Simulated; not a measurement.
Values are calculated unless marked as measured or tabulated.
The francium ion Fr65+, configuration [Ar] 3d4 (the NIST ground configuration). Code: a radial shooting solver on a logarithmic mesh with Libxc functionals. Model: Dirac Kohn-Sham, LB94 model potential, spin-unpolarised, spherical densities, finite nucleus; open shells fill j = l - 1/2 first; Fermi nuclear charge, rms radius 5.6951 fm.

Normalised radial functions P(r) = r R(r) (large component), r in bohr:

```
   r/bohr * 2s1/2, o 3d3/2 (the largest magnitude, 4.12, reaches the edge; | marks zero, & curves that meet)
0.0007179                             o    *
0.0007966                             o     *
 0.000891                             o     *
0.0009887                             o     *
 0.001106                             o      *
 0.001227                             o      *
 0.001373                             o       *
 0.001523                             o        *
 0.001703                             o        *
  0.00189                             o         *
 0.002114                             o         *
 0.002346                             o          *
 0.002624                             o           *
 0.002911                             o           *
 0.003256                             o            *
 0.003613                             o            *
 0.004042                             o             *
 0.004485                             o             *
 0.005016                             o             *
 0.005566                             o              *
 0.006225                             o              *
 0.006908                             o              *
 0.007726                             o             *
 0.008573                             o             *
 0.009589                             o            *
  0.01064                             o           *
   0.0119                             o         *
  0.01321                             |o      *
  0.01477                             |o    *
  0.01639                             |o *
  0.01833                             *o
  0.02034                          *  | o
  0.02275                      *      | o
  0.02525                   *         |  o
  0.02824               *             |  o
  0.03133           *                 |   o
  0.03505        *                    |    o
  0.03889     *                       |     o
  0.04349   *                         |      o
  0.04826  *                          |        o
  0.05398  *                          |         o
   0.0599   *                         |           o
    0.067    *                        |            o
  0.07434       *                     |              o
  0.08315          *                  |               o
  0.09226             *               |                o
   0.1032                 *           |                 o
   0.1145                    *        |                 o
   0.1281                      *      |                 o
   0.1421                         *   |                o
    0.159                          *  |               o
   0.1764                           * |             o
   0.1973                            *|          o
   0.2189                             *        o
   0.2448                             *      o
   0.2717                             *    o
   0.3039                             *  o
   0.3372                             * o
   0.3771                             *o
   0.4185                             *o
   0.4681                             &
   0.5194                             &
```

2s1/2: eigenvalue -23325 eV, 1 radial node at r = 0.0183 bohr, <r> = 0.0611 bohr, 90 % of the charge inside 0.0961 bohr. 3d3/2: eigenvalue -7481.3 eV, 0 radial nodes, <r> = 0.135 bohr, 90 % of the charge inside 0.208 bohr.

The run behind this took 0.12 s (wall time) on one thread (processor not recorded).
